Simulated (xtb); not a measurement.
A geometry relaxed with GFN2-xTB in xtb 6.7.1, charge -1, multiplicity 1:

```xyz
6

B     -1.0368     0.0697    -0.0871
B      0.4405     0.2115    -0.0858
O      1.8523     0.1842    -0.0025
H     -1.6920    -0.3989    -1.0416
H     -1.7837     0.5410     0.7961
H      2.2197    -0.6075     0.4210
```

Problem. Write the SMILES and the bond lengths and angles.

Solution. `B[B-]O`
Bonds (Å): B1–B2 1.484, B1–H4 1.249, B1–H5 1.249, B2–O3 1.414, O3–H6 0.970. Angles (°): B2–B1–H4 124.0, B2–B1–H5 124.0, H4–B1–H5 111.6, B1–B2–O3 172.6, B2–O3–H6 114.8.
